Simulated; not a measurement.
Isolated molecules relaxed with PBE0-D4/def2-TZVP; ΔE leaves out vibrations. CBS: MP2 limit from def2 TZ/QZ plus the TZ coupled-cluster correction, frozen cores. This one scheme is used for every species. DFT in def2-TZVPP. HSE06 is defined as in plane-wave codes. For Ge outer-core shells are correlated without core-valence functions, which leaves a few kJ/mol of doubt a bond. Scalar relativity is left out up to krypton. One conformer a species, not always the lowest.

Reaction (substitution at a C–Si bond): `CC[SiH2]F` + `Cl[SiH2][NH][GeH3]` → `CC[N]([GeH3])[SiH2]Cl` + `F[SiH3]`

`CC[SiH2]F`:

Z-matrix (Å, degrees):
```
C
C 1 1.527
H 1 1.092 2 111.3
H 1 1.093 2 111.5 3 120.1
H 1 1.093 2 111.4 3 -119.8
Si 2 1.859 1 114.0 3 60.3
H 2 1.097 1 110.7 3 -178.9
H 2 1.096 1 110.7 3 -61.9
F 6 1.606 2 109.3 1 -59.8
H 6 1.486 2 111.3 1 58.2
H 6 1.486 2 111.7 1 -178.5
```

`Cl[SiH2][NH][GeH3]`:

Cartesian coordinates in Å:
```
Cl -2.834 -0.123 -0.393
Si -0.971 -0.968 -0.717
N 0.314 0.143 -0.626
Ge 1.057 0.825 0.922
H -0.802 -1.980 0.348
H -1.026 -1.560 -2.072
H 0.498 0.689 -1.455
H 0.686 -0.162 2.035
H 0.499 2.226 1.228
H 2.580 0.909 0.732
```

`CC[N]([GeH3])[SiH2]Cl`:

```xyz
16

C    -0.834   -0.758   -1.597
C    -0.807   -0.875   -0.083
N     0.106    0.062    0.575
Ge    1.915   -0.302    0.440
Si   -0.498    1.528    1.187
Cl   -0.860    2.968   -0.262
H    -1.540   -1.475   -2.023
H     0.149   -0.961   -2.029
H    -1.133    0.247   -1.903
H    -1.817   -0.710    0.313
H    -0.536   -1.899    0.204
H     2.637    0.613    1.435
H     2.446   -0.056   -0.985
H     2.087   -1.789    0.795
H     0.500    2.116    2.106
H    -1.814    1.292    1.826
```

`F[SiH3]`:

```xyz
5

F    -1.178   -0.987   -0.265
Si    0.031    0.026    0.007
H     1.093   -0.704    0.738
H    -0.481    1.154    0.820
H     0.535    0.511   -1.299
```

CCSD(T)/CBS gives +0.70 eV.

(1) Another level gave +0.80 eV. Which?
A. BHLYP/def2-TZVPP
B. RPA@PBE/def2-TZVPP
C. MP2/def2-TZVPP
D. HSE06-D4/def2-TZVPP

Largest T1 diagnostic among the species: 0.011.

Results:

(1) A. BHLYP 0.80, MP2/def2-TZVPP 0.68, HSE06-D4 0.74, RPA@PBE/def2-TZVPP 0.61 eV.

In def2-TZVPP, CCSD(T) changes the Hartree–Fock value by −0.13 eV (the triples alone add −0.03 eV) and MP2 changes it by −0.12 eV. Leaving LDA and LC-ωPBE aside and taking each functional with its dispersion term where it has one, the values, not all of them listed here, spread over 0.12 eV, from BLYP-D4 to r2SCAN0-D4. LDA lies −0.11 eV from PBE without D4. The D4 term adds −0.12 eV with B3LYP and −0.07 eV with PBE0; it sums over pairs of atoms, weighted by their polarisabilities, and B3LYP, whose exchange is more repulsive, gets the larger term.

B3LYP here is the variant with VWN-RPA as its local correlation; programs differ in this.

CCSD(T)/CBS has its own doubt, a few kJ/mol and more with outer-core shells, so smaller differences from it don't rank the levels.

Wall-clock times of runs on species here (5 to 16 atoms): HSE06-D4/def2-TZVPP single point, 0.7 s on 2 threads; BLYP-D4/def2-TZVPP single point (4 runs), 0.55 to 2.2 s each on 2 to 4 threads, plus one NVIDIA H100 GPU for one of the runs; LC-wPBE/def2-TZVPP single point (3 runs), 1.9 to 2.9 s each on 2 to 4 threads, plus one NVIDIA H100 GPU for one of the runs; r2SCAN0-D4/def2-TZVPP single point (4 runs), 1.2 to 6.5 s each on 2 to 4 threads, plus one NVIDIA H100 GPU for one of the runs; PBE0-D4/def2-TZVP relaxation (4 runs), 2.8 to 38 s each on 2 to 4 threads, plus one NVIDIA H100 GPU for 2 of the runs; PBE0-D4/def2-TZVP vibrational analysis (4 runs), 7.5 s to 2.3 min each on 2 to 4 threads, plus one NVIDIA H100 GPU for 2 of the runs. They ran on AMD EPYC 7R13 or Arm Neoverse V1 (where recorded). Some hosts and some GPUs were shared, and the program was a development build.
